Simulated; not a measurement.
Reactions of C3H4S, SMILES `C#CSC`.

Gas-phase electronic energies from the program, PBE0-D4/def2-TZVP geometries. CBS: MP2 limit from def2 TZ/QZ plus the TZ coupled-cluster correction, frozen cores. This one scheme is used for every species, atoms too. DFT in def2-TZVPP. No spin–orbit coupling; open shells (•) take unrestricted orbitals. Spin–orbit coupling would lower the free atoms: a little for C, S. def2 core potentials past Kr. For Mg, Sb, Sn outer-core shells are correlated without core-valence functions, so the limit isn't a true one: a few kJ/mol of doubt a bond, and 10 to 20 or more in all where bonds break to atoms. Each species was taken in one conformer, which may not be the lowest.

| reaction | B2PLYP (kcal/mol) | r2SCAN-D4 (kcal/mol) | MP2/CBS(def2) (kcal/mol) | PBE0-D4 (kcal/mol) | CCSD(T)/CBS(def2) (kcal/mol) |
| --- | --- | --- | --- | --- | --- |
| `C#CSC` → 3 C• + 4 H• + S• | 752.4 | 762.1 | 775.5 | 766.1 | 757.1 |
| `C#CSC` + `[NH2][SnH2][OH]` → `C#C[O][SnH2][NH2]` + CH₃SH | 6.2 | 5.4 | 9.4 | 4.9 | 7.5 |
| `C#CSC` → `C=CC=S` | -19.2 | -20.3 | -15.9 | -20.0 | -19.1 |
| `C#CSC` → `C#CS` + `[CH2]` (triplet) | 102.7 | 99.9 | 108.5 | 104.4 | 104.6 |
| `C#CSC` + `C[S][Mg][SH]` → `C[S][Mg][S]C` + `C#CS` | 8.4 | 9.1 | 8.7 | 8.5 | 8.2 |
| `C#CSC` → `C=C=CS` | -2.9 | -5.7 | 1.4 | -5.5 | -2.3 |
| `C#CSC` + `[OH][SbH2]` → `C#C[O][SbH2]` + CH₃SH | 10.2 | 10.3 | 13.5 | 9.4 | 11.7 |

Largest T1 diagnostic: 0.016, for `C=CC=S`.

Wall-clock times of runs on species here (3 to 11 atoms): PBE0-D4/def2-TZVPP single point (12 runs), 0.35 to 3.4 s each; PBE0-D4/def2-TZVP vibrational analysis (10 runs), 1.9 to 96 s each. They ran on 2 to 4 threads of various AMD EPYC, Arm Neoverse and Intel Xeon processors (where recorded). Some hosts were shared with other jobs. The program was a development build.
